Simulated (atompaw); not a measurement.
## Bk (Z = 97): PAW (atompaw) pseudisation with LDA (PW92), scalar-relativistic reference atom.

```json
{"Element": "berkelium", "Generator": "atompaw 4.2.0.5", "Type": "PAW", "Functional": "LDA (PW92)", "Relativity": "scalar-relativistic", "Frozen core": "[Xe] 4f14 5d10", "Valence charge": "19", "Reference configuration": "5f9 6s2 6p6 6d0 7s1.5 7p0 (charge +0.5)", "Partial waves": "6s (bound): rc 2.30 bohr; 7s (bound): rc 3.00 bohr; 6p (bound): rc 3.00 bohr; 7p (bound, empty): rc 3.00 bohr; 6d (bound, empty): rc 3.00 bohr; 6d channel at 1.8 Ry: rc 3.00 bohr; 5f (bound): rc 1.00 bohr; 5f channel at 0.3 Ry: rc 1.00 bohr", "Local potential": "bessel scheme, radius 2.50 bohr", "Core correction": "smooth core density matched at 2.70 bohr", "Augmentation charge": "gaussian compensation charge, radius 2.45 bohr; PAW radius 3.00 bohr; waves and projectors: custom polynom vanderbiltortho"}
```

Poles of the logarithmic derivatives, all-electron (AE) and pseudo (PS). s: poles at -4.2, 1.8 (AE) and -4.2, 1.7 (PS) Ry. p: poles at -1.8, 3.7 (AE) and -1.8, 3.7 (PS) Ry. d: poles at 0.7 (AE) and 0.7 (PS) Ry. f: poles at -0.4, 3.6 (AE) and -0.4, 3.7 (PS) Ry. Test radius 3.01 bohr.

- Cutoffs needed: 180 Ry and 300 Ry (the cutoffs (Ry, on a coarse ladder) from which the occupation-weighted sum of valence levels, in a spherical-Bessel basis at the reference potential, stays within 10 and 1 mRy of its value at 400 Ry)
- Ghost test: no extra level below or beside the all-electron valence levels (s, p, d, f tested) (spherical-Bessel basis up to 400 Ry, 20 bohr box)
- Lowest eigenvalue of the overlap operator: 0.53 (s channel)
- Overlap eigenvalues printed by atompaw (projector basis): 0.42, 0.948, 1.58, 2.1, 17, 19.6, 85, 198
- Share of each valence orbital outside the PAW sphere: 6s 0 %, 7s 70 %, 6p 3 %, 7p 93 %, 6d 49 %, 5f 2 %

The atompaw run behind this took 14 s of wall time on one thread (processor not recorded).
